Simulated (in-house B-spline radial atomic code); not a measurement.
Spin-orbit splittings of orbital energies (j = l + 1/2 less j = l - 1/2) and ratios of mean radii (lower j over upper j) along the 31-electron series, configuration [Ar] 3d10 4s2 4p1. Computed with an all-electron radial atomic-structure program (B-spline basis): Dirac-Hartree-Fock, average of the configuration, finite nuclei.

| ion | Z | splitting of 4p (eV) | radius ratio of 4p | splitting of 3d (eV) | radius ratio of 3d | splitting of 2p (eV) | radius ratio of 2p |
| --- | --- | --- | --- | --- | --- | --- | --- |
| Rn55+ | 86 | 222.23 | 0.93438 | 138.8 | 0.96812 | 2766.22 | 0.84532 |
| Fr56+ | 87 | 236.48 | 0.93254 | 146.64 | 0.96733 | 2925.53 | 0.84111 |
| Ra57+ | 88 | 251.5 | 0.93066 | 154.81 | 0.96654 | 3092.77 | 0.83682 |
| Ac58+ | 89 | 267.32 | 0.92874 | 163.32 | 0.96573 | 3268.37 | 0.83243 |
| Th59+ | 90 | 283.96 | 0.92677 | 172.18 | 0.96492 | 3452.59 | 0.82797 |
| Pa60+ | 91 | 301.5 | 0.92475 | 181.41 | 0.96409 | 3646.07 | 0.8234 |
| U61+ | 92 | 319.95 | 0.92269 | 191.01 | 0.96325 | 3848.95 | 0.81876 |
| Np62+ | 93 | 339.39 | 0.92058 | 201 | 0.9624 | 4062.08 | 0.814 |
| Pu63+ | 94 | 359.81 | 0.91842 | 211.38 | 0.96154 | 4285.5 | 0.80916 |
| Am64+ | 95 | 381.32 | 0.91621 | 222.17 | 0.96067 | 4520.1 | 0.80422 |
| Cm65+ | 96 | 403.95 | 0.91394 | 233.37 | 0.95978 | 4766.44 | 0.79916 |
| Bk66+ | 97 | 427.75 | 0.91161 | 245 | 0.95889 | 5024.86 | 0.794 |
| Cf67+ | 98 | 452.79 | 0.90923 | 257.07 | 0.95798 | 5296.05 | 0.78874 |
| Es68+ | 99 | 479.12 | 0.90679 | 269.6 | 0.95707 | 5580.74 | 0.78336 |
| Fm69+ | 100 | 506.81 | 0.90429 | 282.58 | 0.95614 | 5879.53 | 0.77787 |
| Md70+ | 101 | 535.93 | 0.90173 | 296.05 | 0.9552 | 6193.3 | 0.77226 |
| No71+ | 102 | 566.57 | 0.8991 | 309.99 | 0.95425 | 6522.78 | 0.76653 |
| Lr72+ | 103 | 598.78 | 0.8964 | 324.44 | 0.95328 | 6868.67 | 0.76068 |
| Rf73+ | 104 | 632.68 | 0.89363 | 339.41 | 0.95231 | 7232.16 | 0.75469 |
| Db74+ | 105 | 668.34 | 0.89079 | 354.89 | 0.95132 | 7614.09 | 0.74857 |
| Sg75+ | 106 | 705.87 | 0.88788 | 370.92 | 0.95032 | 8015.48 | 0.74232 |
| Bh76+ | 107 | 745.35 | 0.88488 | 387.49 | 0.94932 | 8437.47 | 0.73592 |
| Hs77+ | 108 | 786.91 | 0.8818 | 404.64 | 0.94829 | 8881.33 | 0.72937 |
| Mt78+ | 109 | 830.61 | 0.87864 | 422.36 | 0.94726 | 9347.8 | 0.72268 |

With what power of Z does the column «splitting of 3d (eV)» change over this range?

A fit of the logarithm of its size against log Z from Z = 86 to 109 has slope 4.69. An unscreened hydrogenic electron would give 4 at low Z; screening and relativity both raise the apparent power.

Cost: 24 timed runs behind this took 0.47 to 1.1 s of wall time each (median 0.64 s), on one thread (processor not recorded).
